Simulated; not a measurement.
Reactions of C₃H₉Y, SMILES `[CH3][Y]([CH3])[CH3]`.

Program: an electronic-structure code. Geometries: PBE0-D4/def2-TZVP. ΔE: electronic, gas phase. CBS: MP2 limit from def2 TZ/QZ plus the TZ coupled-cluster correction, frozen cores. This one scheme is used for every species. Functionals use def2-TZVPP. B3LYP here is the variant with VWN-RPA as its local correlation; programs differ in this. def2 core potentials past Kr. For Y outer-core shells are correlated without core-valence functions, which leaves a few kJ/mol of doubt a bond. One conformer a species, not always the lowest.

```
                                                                                           reaction  B3LYP-D4 (kcal/mol)  ωB97X-V (kcal/mol)  CCSD(T)/CBS(def2) (kcal/mol)
                                          `[CH3][Y]([CH3])[CH3]` + H–F → `[CH3][Y]([CH3])[F]` + CH₄                -64.8               -65.3                         -62.3
`[CH3][Y]([CH3])[CH3]` + `[F][Al]1[CH2]O[SiH2]1` → `[CH3][Y]([CH3])[F]` + `[CH3][Al]1[CH2]O[SiH2]1`                -16.6               -18.2                         -16.1
                                        `[CH3][Y]([CH3])[CH3]` + NH₃ → `[CH3][Y]([CH3])[NH2]` + CH₄                -31.1               -31.5                         -30.9
                                         `[CH3][Y]([CH3])[CH3]` + HCl → `[CH3][Y]([CH3])[Cl]` + CH₄                -63.8               -64.6                         -63.8
            `[CH3][Y]([CH3])[CH3]` + `F[SiH2]C[SiH2]Cl` → `[CH3][Y]([CH3])[F]` + `C[SiH2]C[SiH2]Cl`                -30.3               -31.3                         -29.4
                                         `[CH3][Y]([CH3])[CH3]` + H₂O → `[CH3][Y]([CH3])[OH]` + CH₄                -50.3               -50.9                         -49.2
```

Largest T1 diagnostic: 0.015, for `[F][Al]1[CH2]O[SiH2]1`.

Wall-clock times of runs on species here (2 to 14 atoms): PBE0-D4/def2-TZVPP single point (14 runs), 0.15 to 5.5 s each on 2 to 4 threads, plus one NVIDIA H100 GPU for one of the runs; PBE0-D4/def2-TZVP vibrational analysis (11 runs), 0.8 s to 2.2 min each on 2 to 4 threads. They ran on various AMD EPYC, Arm Neoverse and Intel Xeon processors (where recorded). Some hosts and some GPUs were shared, so the times are rough. The program was a development build.
